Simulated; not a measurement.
Relaxation of a periodic cell of 33 atoms, C (surface graphene monolayer, adsorbate C), to a largest force component of 0.03 eV/Å in at most 60 steps.

Theory: DFT PBE-D3(BJ), scalar-relativistic, plane waves, PAW. Settings: cutoff 420 eV, k mesh 2x2x1, gaussian smearing 0.05 eV, spin collinear.

```xyz
33
Lattice="9.8640 0.0000 0.0000 -4.9320 8.5425 0.0000 0.0000 0.0000 13.0000" Properties=species:S:1:pos:R:3:forces:R:3
C 0.000 0.000 1.000 0.44 0.30 -0.03
C 1.233 0.712 1.000 -0.47 -0.81 -0.33
C -1.233 2.136 1.000 0.26 0.00 0.01
C 0.000 2.847 1.000 -0.44 0.28 0.23
C -2.466 4.271 1.000 0.02 -0.28 0.01
C -1.233 4.983 1.000 0.29 -0.30 0.00
C -3.699 6.407 1.000 -0.40 0.27 0.01
C -2.466 7.119 1.000 0.00 0.48 -0.03
C 2.466 0.000 1.000 0.03 -0.78 -0.26
C 3.699 0.712 1.000 0.42 -0.89 -0.36
C 1.233 2.136 1.000 -0.64 -0.91 0.05
C 2.466 2.847 1.000 -0.12 1.13 -0.24
C 0.000 4.271 1.000 -0.53 -0.06 -0.02
C 1.233 4.983 1.000 0.61 0.03 -0.02
C -1.233 6.407 1.000 0.43 0.27 0.01
C 0.000 7.119 1.000 -0.47 -0.30 0.02
C 4.932 0.000 1.000 -0.44 0.29 -0.04
C 6.165 0.712 1.000 0.25 -0.02 0.00
C 3.699 2.136 1.000 0.62 -0.93 0.21
C 4.932 2.847 1.000 0.47 0.34 0.23
C 2.466 4.271 1.000 0.02 1.92 -0.66
C 3.699 4.983 1.000 -0.63 0.03 -0.02
C 1.233 6.407 1.000 0.32 -0.03 0.04
C 2.466 7.119 1.000 -0.02 -0.37 0.00
C 7.398 0.000 1.000 0.01 0.39 0.02
C 8.631 0.712 1.000 -0.27 -0.01 0.00
C 6.165 2.136 1.000 -0.26 0.02 0.00
C 7.398 2.847 1.000 0.00 0.31 -0.04
C 4.932 4.271 1.000 0.55 -0.08 -0.02
C 6.165 4.983 1.000 -0.31 -0.31 0.00
C 3.699 6.407 1.000 -0.31 -0.05 0.04
C 4.932 7.119 1.000 0.44 -0.28 0.02
C 2.485 2.325 2.460 0.11 0.36 1.18
```

Q: Where does it end, and by what steps?

A: The forces met the threshold. Limits of this set-up: coarse k mesh, slab without dipole correction, a typed lattice constant that wasn't relaxed here. After 11 steps the energy has fallen by 0.944 eV; C33 moved furthest, 0.64 Å.

```csv
step,energy less start (eV),largest force component (eV/Å),accepted
0,0.0000,1.918,yes
1,-0.2486,0.858,yes
2,-0.3220,0.461,yes
3,-0.5313,0.787,yes
4,-0.6634,0.795,yes
5,-0.8961,0.372,yes
6,-0.9306,0.286,yes
7,-0.9396,0.164,yes
8,-0.9420,0.118,yes
9,-0.9436,0.049,yes
10,-0.9437,0.041,yes
11,-0.9439,0.009,yes
```

```xyz
33
Lattice="9.8640 0.0000 0.0000 -4.9320 8.5425 0.0000 0.0000 0.0000 13.0000" Properties=species:S:1:pos:R:3
C -0.020 -0.001 0.958
C 1.206 0.709 1.042
C -1.254 2.127 0.903
C -0.024 2.836 0.954
C -2.483 4.264 0.921
C -1.245 4.974 0.918
C -3.720 6.403 0.954
C -2.480 7.114 0.958
C 2.454 -0.011 1.042
C 3.687 0.674 1.074
C 1.184 2.119 1.074
C 2.393 2.874 1.367
C -0.022 4.269 0.946
C 1.218 4.986 0.953
C -1.249 6.402 0.921
C -0.020 7.109 0.902
C 4.911 -0.013 0.954
C 6.151 0.704 0.946
C 3.736 2.099 1.366
C 4.945 2.853 1.074
C 2.442 4.299 1.074
C 3.674 4.984 1.042
C 1.217 6.406 0.902
C 2.446 7.113 0.921
C 7.374 -0.001 0.918
C 8.612 0.709 0.921
C 6.152 2.137 0.954
C 7.383 2.846 0.902
C 4.923 4.264 1.042
C 6.149 4.974 0.958
C 3.677 6.401 0.958
C 4.916 7.112 0.954
C 3.065 2.486 2.689
```

Whether the end is a true minimum wasn't checked by a vibrational analysis.

Run time: 2.3 min on 4 threads of Intel(R) Xeon(R) 6975P-C (Granite Rapids), with other jobs on the host, peak memory 2.8 GiB.
